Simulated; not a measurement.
The numbers below are computed, except where a source is named.
Cr I, configuration [Ar] 3d4.5 4s1.5 (fractional occupations, a model configuration).

Level of theory: scalar-relativistic Kohn-Sham, PBE, spin-unpolarised, spherical densities, finite nucleus; Fermi nuclear charge, rms radius 3.6452 fm (a radial shooting solver on a logarithmic mesh with Libxc functionals).

Energy parts (hartree):
part                       energy
total                 -1050.53704
kinetic                1061.17324
electron-nucleus      -2505.57958
Hartree                 442.40532
exchange-correlation    -48.53602

Orbitals (lengths in bohr, moments of r in powers of bohr; <r^-3> diverges for s and p1/2; r(90%) holds 90 % of the orbital's charge):
1s: occ. 2; eigenvalue (hartree) -216.1830; <r^4> 0.00007592; r(90%) 0.113
2s: occ. 2; eigenvalue (hartree) -24.58923; <r^4> 0.01807; r(90%) 0.455
2p: occ. 6; eigenvalue (hartree) -20.67655; <r^-3> 361.9; <r^4> 0.01414; r(90%) 0.426
3s: occ. 2; eigenvalue (hartree) -2.78432; <r^4> 1.426; r(90%) 1.35
3p: occ. 6; eigenvalue (hartree) -1.73284; <r^-3> 43.15; <r^4> 2.123; r(90%) 1.49
4s: occ. 1.5; eigenvalue (hartree) -0.16236; <r^4> 289.3; r(90%) 5.09
3d: occ. 4.5; eigenvalue (hartree) -0.15688; <r^-3> 3.025; <r^4> 25.70; r(90%) 2.56

The highest occupied level is 3d at -4.269 eV. The density falls to 0.001 e/bohr^3 at r = 4.57 bohr.

Timing: the run behind this took 0.12 s (wall time) on one thread (processor not recorded).
